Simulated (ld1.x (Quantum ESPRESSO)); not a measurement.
BP86 ultrasoft dataset for europium (Eu), fully relativistic all-electron reference.

ld1.x (Quantum ESPRESSO) 7.5 input, shortened:

```
&input
   title='Eu', zed=63., rel=2, dft='BP', iswitch=3,
   config='[Xe] 4f7 5d1 6s1 6p0', rel_dist='average'
 /
 &inputp
   pseudotype=3, tm=.true., lloc=-2, rcloc=2.35,
   nlcc=.true., new_core_ps=.true., rcore=1.70
 /
6
5S  1  0   2.00   0.00  1.80  2.05  0.0
6S  2  0   1.00   0.00  1.80  2.05  0.0
5P  2  1   6.00   0.00  2.40  2.90  0.0
6P  3  1   0.00   0.00  2.40  2.90  0.0
5D  3  2   1.00   0.00  3.00  3.40  0.0
5D  3  2   0.00   1.80  3.00  3.40  0.0
 &test
   configts(1)='5s2 5p6 5d1 6s1 6p0'
 /
```

Open shells are filled in proportion to 2j + 1 (rel_dist='average').

All-electron outer shells of the reference configuration (BP86, scalar-relativistic, ld1.x):

```tsv
shell	level (eV)	outermost node (bohr)	outermost maximum (bohr)
4d	-133.99	0.27	0.57
5s	-43.73	0.67	1.23
5p	-22.89	0.72	1.41
6s	-3.45	1.67	3.65
4f	-1.88	–	0.59
5d	-1.19	0.82	2.24
6p	-1.17	2.04	5.18
```

Results:

* Largest excitation error: -3553 meV (all-electron minus pseudo) for 5s2 5p5 5d0 6s2 6p0, out of 7 test configurations
* Lowest eigenvalue of the overlap operator: 0.06 (p1/2 channel)

A Bessel basis up to 400 Ry misses an occupied level by 0.68 Ry, so cutoffs and ghosts were not judged. The potential misses its own reference levels by up to 0.7 eV.

Generation and tests took about 4 s on one core of a shared server CPU.
